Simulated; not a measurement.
`C/N=C\[SiH3]`, relaxed with RKS PBE-D4/def2-SVP from a rough embedded geometry. The force threshold is 0.03 eV/Å; the program also tests the step.

Total charge 0; spin multiplicity 1.

Start:

```xyz
11

C    -0.446   -0.608   -1.459
N     0.901   -0.665   -0.946
C     1.140   -0.156    0.192
Si   -0.115    0.734    1.433
H    -0.780    0.415   -1.679
H    -0.424   -1.114   -2.516
H    -1.181   -1.174   -0.895
H     2.108   -0.188    0.612
H    -1.195   -0.237    1.814
H    -0.665    1.897    0.802
H     0.657    1.097    2.642
```

| step | energy (eV) | largest force (eV/Å) | largest move (Å) |
| --- | --- | --- | --- |
| 1 | -11540.2421 | 2.622 | 0.000 |
| 2 | -11540.4947 | 1.068 | 0.074 |
| 3 | -11540.5139 | 0.475 | 0.200 |
| 4 | -11540.5316 | 0.223 | 0.103 |
| 5 | -11540.5360 | 0.090 | 0.035 |
| 6 | -11540.5415 | 0.070 | 0.132 |
| 7 | -11540.5451 | 0.084 | 0.047 |
| 8 (rejected) | -11540.5417 | 0.606 | 0.199 |
| 9 | -11540.5540 | 0.058 | 0.099 |
| 10 | -11540.5599 | 0.266 | 0.099 |
| 11 | -11540.5667 | 0.345 | 0.093 |
| 12 | -11540.5882 | 0.155 | 0.200 |
| 13 (rejected) | -11540.5360 | 0.638 | 0.200 |
| 14 | -11540.5979 | 0.070 | 0.100 |
| 15 | -11540.6023 | 0.184 | 0.098 |
| 16 (rejected) | -11540.5950 | 0.323 | 0.035 |
| 17 | -11540.6038 | 0.113 | 0.018 |
| 18 | -11540.6056 | 0.056 | 0.075 |
| 19 | -11540.6057 | 0.092 | 0.025 |
| 20 | -11540.6063 | 0.029 | 0.009 |

End:

```xyz
11

C    -0.408   -0.508   -1.550
N     0.929   -0.479   -1.015
C     1.135   -0.073    0.183
Si   -0.141    0.553    1.488
H    -0.446    0.118   -2.467
H    -0.646   -1.543   -1.876
H    -1.215   -0.163   -0.853
H     2.197   -0.082    0.519
H    -1.153   -0.507    1.838
H    -0.884    1.773    1.009
H     0.632    0.912    2.726
```

Run time 36 s (2 threads of an Arm Neoverse V1 on a shared host); peak host memory 0.13 GiB.
